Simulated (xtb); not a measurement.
Te(I)(OMe) (CH₃IOTe), SMILES CO[Te]I. All values are semi-empirical tight-binding results from xtb (GFN2-xTB unless named), good for trends rather than for accurate numbers. The structure is a stationary point at GFN2-xTB. This is a generated structure with no PubChem entry under its InChIKey; it may be hypothetical. Other conformers were not sampled.

Optimised geometry:

```xyz
7

Te     0.4654    -0.6710     0.8729
I     -1.0361     1.0619    -0.4931
O      1.9218    -0.8475    -0.4480
C      1.7147    -1.5620    -1.6336
H      0.9710    -1.0737    -2.2700
H      2.6731    -1.5658    -2.1539
H      1.4061    -2.5939    -1.4500
```

The orbital gap is 3.09 eV and the zero-point energy comes out as 25.7 kcal/mol. The G − E(el) at 298.15 K (modified RRHO) is 4.6 kcal/mol. The static polarisability (D4 model) is 90.4 bohr³ and the solvation energy, GFN2-xTB/ALPB(water) is -2.8 kcal/mol. The solvation energy, GFN2-xTB/ALPB(thf) is -7.6 kcal/mol.

Give the atomic charges and the Wiberg bond orders between heavy atoms. (An estimate is asked for; the answer gives what the named calculation found.)

charges (e) Te1 0.19, I2 -0.02, O3 -0.35, C4 0.06, H5 0.03, H6 0.05, H7 0.02. Bond orders Te1–I2 1.24, Te1–O3 1.15, O3–C4 1.00.
